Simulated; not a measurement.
Cu(NCMe)(OH) (C2H4CuNO). Charge 0, multiplicity 3. Geometry r2SCAN-D4/def2-SVP, that of the neutral singlet; atoms count from 1.

```xyz
9

Cu    1.0927    0.4017    1.8386
N     0.2574    0.0867    0.2919
C    -0.2962   -0.1212   -0.7146
C    -0.9823   -0.3793   -1.9615
H    -0.2667   -0.3621   -2.7982
H    -1.7529    0.3862   -2.1438
H    -1.4675   -1.3677   -1.9361
O     1.9882    0.7288    3.3221
H     1.4273    0.6269    4.1016
```

At PBE0-D4/def2-TZVP a singlet of charge 0 lies 4.12 eV below the triplet at the same geometry.

Estimate the Mulliken populations from the PBE0/def2-TZVP orbitals of the program.


| atom | charge (e) | spin (α − β) | d electrons |
| --- | --- | --- | --- |
| Cu1 | 0.36 | 0.68 | 9.39 |
| N2 | -0.16 | 0.28 | – |
| C3 | -0.16 | 0.64 | – |
| C4 | -0.27 | -0.07 | – |
| H5 | 0.15 | 0.00 | – |
| H6 | 0.12 | 0.08 | – |
| H7 | 0.13 | 0.06 | – |
| O8 | -0.52 | 0.34 | – |
| H9 | 0.34 | -0.01 | – |
Mulliken values and Mayer orders depend strongly on the basis.

Where does the spin sit?

Summed by element: Cu 0.68, N 0.28, C 0.57, H 0.13, O 0.34, of 2 unpaired in all. Largest on single atoms: Cu1 0.68, C3 0.64, O8 0.34.

And the Mayer bond orders between bonded heavy atoms (over 0.3)?

Cu1–N2 1.11 (1.79 Å); Cu1–O8 1.15 (1.76 Å); N2–C3 2.15 (1.17 Å); C3–C4 1.11 (1.45 Å).
